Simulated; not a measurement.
The numbers below are computed, except where a source is named.
The mean radii <r> (bohr) of the occupied orbitals of an atom or ion are listed with their occupations. Level of theory: non-relativistic Kohn-Sham, PBE, spin-polarised, spherical densities, point nucleus (a radial shooting solver on a logarithmic mesh with Libxc functionals).

| orbital | occ. | <r> |
|---|---|---|
| 1s up | 1 | 0.01558 |
| 1s down | 1 | 0.01558 |
| 2s up | 1 | 0.06508 |
| 2s down | 1 | 0.06508 |
| 2p up | 3 | 0.05485 |
| 2p down | 3 | 0.05485 |
| 3s up | 1 | 0.1595 |
| 3s down | 1 | 0.1595 |
| 3p up | 3 | 0.1510 |
| 3p down | 3 | 0.1509 |
| 3d up | 5 | 0.1305 |
| 3d down | 5 | 0.1305 |
| 4s up | 1 | 0.3144 |
| 4s down | 1 | 0.3145 |
| 4p up | 3 | 0.3098 |
| 4p down | 3 | 0.3099 |
| 4d up | 5 | 0.2971 |
| 4d down | 4 | 0.2972 |

Name the element and its charge. Open shells, if any, are filled with parallel spins first.

Answer. Z = 97, berkelium, charge +52: Bk52+ in [Kr] 4d9. The 1s radius gives Z: for a bare nucleus <r> = 1.5/Z, 0.01546 bohr for Z = 97, and screening makes it slightly larger (0.01558 here). The occupations add up to 45, and the charge is Z minus that.

The run behind this took 0.17 s (wall time) on one thread (processor not recorded).
